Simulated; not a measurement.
Reactions of CH$_{5}$F$_{3}$Si$_{2}$, SMILES `F[SiH2]C[SiH](F)F`.

Isolated molecules relaxed with PBE0-D4/def2-TZVP; ΔE leaves out vibrations. CCSD(T)/CBS adds triple-zeta CCSD(T) − MP2 to the extrapolated MP2 energy (def2 sets, frozen cores). This one scheme is used for every species. For Ge outer-core shells are correlated without core-valence functions, which leaves a few kJ/mol of doubt a bond. Scalar relativity is left out up to krypton. Each species was taken in one conformer, which may not be the lowest.

**Question.** Order these by ΔE at CCSD(T)/CBS, lowest first. (Estimate.)
A. `F[SiH2]C[SiH](F)F` + `CSCN` → `F[SiH2]C[SiH2]F` + `NCSCF`
B. `F[SiH2]C[SiH](F)F` + `N[SiH2]S` → `N[SiH2]S[SiH2]F` + `C[SiH](F)F`
C. `F[SiH2]C[SiH](F)F` + `B[CH]([SiH3])[GeH3]` → `BC([SiH3])[SiH2]F` + `F[SiH](F)[CH2][GeH3]`
D. `F[SiH2]C[SiH](F)F` → `C[SiH](F)F` + `F[SiH]`
E. `F[SiH2]C[SiH](F)F` → `FC[SiH](F)F` + `[SiH2]`
F. `F[SiH2]C[SiH](F)F` + `[AlH2][SiH3]` → `F[SiH](F)[SiH3]` + `F[SiH2][CH2][AlH2]`

**Answer.** B (-0.70 eV), C (0.00 eV), F (+0.19 eV), D (+2.21 eV), A (+2.66 eV), E (+5.24 eV).

Largest T1 diagnostic: 0.015, for `F[SiH]`.

Wall times of runs on species here: PBE0-D4/def2-TZVP vibrational analysis (12 runs), 0.9 s to 3.2 min each. They ran on 2 to 4 threads of various AMD EPYC, Arm Neoverse and Intel Xeon processors (where recorded). Some shared hosts; development build.
